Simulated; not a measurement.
Reactions of `CC(C)[NH][Hf]([Cl])([Cl])[Cl]`.

Isolated molecules relaxed with PBE0-D4/def2-TZVP; ΔE leaves out vibrations. CBS: MP2 limit from def2 TZ/QZ plus the TZ coupled-cluster correction, frozen cores. This one scheme is used for every species. Functionals use def2-TZVPP. Elements past krypton have def2 core potentials. For Ga, Ge, Hf, I outer-core shells are correlated without core-valence functions, which leaves a few kJ/mol of doubt a bond. Scalar relativity is left out up to krypton. One conformer a species, not always the lowest.

```csv
reaction,ωB97M-V (kcal/mol),CCSD/CBS(def2) (kcal/mol),CCSD(T)/CBS(def2) (kcal/mol)
`CC(C)[NH][Hf]([Cl])([Cl])[Cl]` + H–F → `CC(C)[NH][Hf]([F])([Cl])[Cl]` + HCl,-4.6,-2.7,-2.1
`CC(C)[NH][Hf]([Cl])([Cl])[Cl]` + `[NH2][Ga]([Cl])[Cl]` → `CC(C)[NH][Ga]([Cl])[Cl]` + `[NH2][Hf]([Cl])([Cl])[Cl]`,1.8,1.5,1.9
`CC(C)[NH][Hf]([Cl])([Cl])[Cl]` + `CC(C)N` → `CC(C)[NH][Hf]([Cl])([Cl])[NH]C(C)C` + HCl,22.3,22.7,21.7
`CC(C)[NH][Hf]([Cl])([Cl])[Cl]` + `CCNC` → `CC[N](C)[Hf]([Cl])([Cl])[Cl]` + `CC(C)N`,0.4,0.1,-0.3
`CC(C)[NH][Hf]([Cl])([Cl])[Cl]` → `[NH2][Hf]([Cl])([Cl])[Cl]` + `C=CC`,20.9,19.8,21.0
`CC(C)[NH][Hf]([Cl])([Cl])[Cl]` + `[SH][Ge]([Cl])([Cl])[Cl]` → `[SH][Hf]([Cl])([Cl])[Cl]` + `CC(C)[NH][Ge]([Cl])([Cl])[Cl]`,3.7,2.9,2.9
`CC(C)[NH][Hf]([Cl])([Cl])[Cl]` → `CC[N](C)[Hf]([Cl])([Cl])[Cl]`,9.5,9.6,9.4
`CC(C)[NH][Hf]([Cl])([Cl])[Cl]` + `CCCCN` → `CCCCNC(C)C` + `[NH2][Hf]([Cl])([Cl])[Cl]`,1.2,1.8,2.3
`CC(C)[NH][Hf]([Cl])([Cl])[Cl]` + HCl → `[Cl][Hf]([Cl])([Cl])[Cl]` + `CC(C)N`,-17.8,-17.7,-17.0
`CC(C)[NH][Hf]([Cl])([Cl])[Cl]` + HI → `[Cl][Hf]([Cl])([Cl])[I]` + `CC(C)N`,-13.9,-15.1,-15.1
```

Largest T1 diagnostic: 0.014, for `[SH][Hf]([Cl])([Cl])[Cl]`.

Wall times of runs on species here (2 to 27 atoms): PBE0-D4/def2-TZVPP single point (20 runs), 0.15 to 13 s each on 2 to 11 threads, plus one NVIDIA H100 GPU for 7 of the runs; PBE0-D4/def2-TZVP vibrational analysis (17 runs), 1.2 s to 6.7 min each on 2 to 5 threads, plus one NVIDIA H100 GPU for 5 of the runs. They ran on various AMD EPYC, Arm Neoverse and Intel Xeon processors (where recorded). Some hosts and some GPUs were shared, and the program was a development build.
